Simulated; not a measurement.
The pair A = HCl (SMILES Cl) (first 2 atoms), B = PH3 (SMILES P); geometry from B3LYP-D3(BJ)/def2-TZVP. Here the chlorine faces the phosphorus and the hydrogen of HCl points away, so this isn't the more strongly bound hydrogen-bonded pair Cl–H···P.
(charge 0, multiplicity 1):
```tsv
atom	x (Å)	y (Å)	z (Å)
Cl	0.4362	-0.6161	-0.3437
H	0.2439	0.3609	-1.1517
P	0.0404	0.0554	3.2634
H	-0.2208	0.8030	4.4421
H	0.8941	1.0468	2.7177
H	-1.1066	0.5471	2.5911
```

Correlated levels freeze the cores. MP2 and its Hartree–Fock in aug-cc-pV(Q+d)Z are density fitted.

Programs: an electronic-structure code. Values without a source in brackets are computed.

The counterpoise-corrected interaction energy is E(AB) − E(A in the pair's basis) − E(B in the pair's basis). Total energies (hartree):

| level | AB | A in the pair's basis | B in the pair's basis |
|---|---|---|---|
| HF/aug-cc-pV(T+d)Z | -802.5981167 | -460.1085661 | -342.4904401 |
| MP2/aug-cc-pV(T+d)Z | -802.9820849 | -460.3168548 | -342.6638576 |
| HF/aug-cc-pV(Q+d)Z | -802.6047817 | -460.1118710 | -342.4938048 |
| MP2/aug-cc-pV(Q+d)Z | -803.0161789 | -460.3372112 | -342.6774809 |
| CCSD(T)/aug-cc-pV(T+d)Z | -803.0462021 | -460.3459132 | -342.6991461 |

Work out the counterpoise-corrected interaction energy at the basis-set limit: extrapolate the MP2 correlation part as X⁻³, take Hartree–Fock from the larger set, and add the CCSD(T) − MP2 difference of aug-cc-pV(T+d)Z.


1. Differences (1 hartree = 627.509 kcal/mol): HF/aug-cc-pV(T+d)Z 0.558; MP2/aug-cc-pV(T+d)Z -0.861; HF/aug-cc-pV(Q+d)Z 0.561; MP2/aug-cc-pV(Q+d)Z -0.933; CCSD(T)/aug-cc-pV(T+d)Z -0.717.
2. Correlation parts, MP2 less HF: -1.419 in aug-cc-pV(T+d)Z (X = 3), -1.494 in aug-cc-pV(Q+d)Z (X = 4).
3. Limit (4³·(-1.494) − 3³·(-1.419))/(4³ − 3³) = -1.548; with HF/aug-cc-pV(Q+d)Z it gives -0.987.
4. CCSD(T) less MP2 in aug-cc-pV(T+d)Z: 0.144.
Result: -0.84 kcal/mol, against -0.86 at MP2/aug-cc-pV(T+d)Z. It is an estimate of this method's limit, not of the exact value.
